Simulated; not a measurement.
`[AlH2][SiH]([SiH3])O[SiH3]` + H–F → `F[SiH]([SiH3])O[SiH3]` + `[AlH3]` at 600 K and 1 bar (cleavage of the Si–Al bond).

Calculated with an electronic-structure code (gas phase, PBE0-D4/def2-TZVP geometries, no zero-point term in ΔE). CBS: MP2 limit from def2 TZ/QZ plus the TZ coupled-cluster correction, frozen cores. This one scheme is used for every species. Each species was taken in one conformer, which may not be the lowest.

```csv
species,CCSD(T)/CBS energy (Eh),H − E (kJ/mol),S (J/(mol·K))
`[AlH2][SiH]([SiH3])O[SiH3]`,-1189.88644,295.8,599.5
H–F,-100.39570,42.3,194.0
`F[SiH]([SiH3])O[SiH3]`,-1046.55730,253.6,527.8
`[AlH3]`,-243.78045,74.2,242.3
```

H − E and S are ideal-gas, rigid-rotor, harmonic terms from PBE0-D4/def2-TZVP, for one conformer and one mirror image of each species. 1 Eh = 2625.50 kJ/mol, R = 8.31446 J/(mol·K).

Q: By hand: ΔE, ΔH, ΔS and ΔG.

A: ΔE = (-1046.55730) + (-243.78045) − (-1189.88644) − (-100.39570) = -0.05561 Eh = -146.0 kJ/mol. Δ(H − E) = 253.6 + 74.2 − 295.8 − 42.3 = -10.3, so ΔH = -156.3 kJ/mol. ΔS = 527.8 + 242.3 − 599.5 − 194.0 = -23.4 J/(mol·K). ΔG = -156.3 − 600 × (-23.4)/1000 = -142.3 kJ/mol.

Q: By hand: the equilibrium constant, and the temperature at which ΔG would vanish if ΔH and ΔS stayed fixed.

A: log₁₀ K = −ΔG/(RT ln 10) = 12.4. ΔG = 0 at ΔH/ΔS = 6679 K, far beyond where these terms or the molecules hold.

ΔH outweighs TΔS. A doubt of 5 kJ/mol in ΔE shifts log₁₀ K by 0.4 here. Other conformers and mirror images would add mixing entropy, several J/(mol·K) or more a flexible species. Modes under 60 cm⁻¹, often nearly free rotors, make the harmonic entropy too high. These are equilibria of isolated gas molecules and say nothing of rates. Largest T1 diagnostic: 0.013 (customary marks: 0.02 for closed shells, 0.045 for open ones).

Wall-clock times of runs on species here (2 to 14 atoms): PBE0-D4/def2-TZVP relaxation (4 runs), 0.76 to 78 s each; PBE0-D4/def2-TZVP vibrational analysis (4 runs), 1.2 s to 3.5 min each. They ran on 2 to 4 threads of Arm Neoverse V1 or Intel Xeon 6975P-C (where recorded). Some hosts were shared, so the times are rough. The program was a development build.
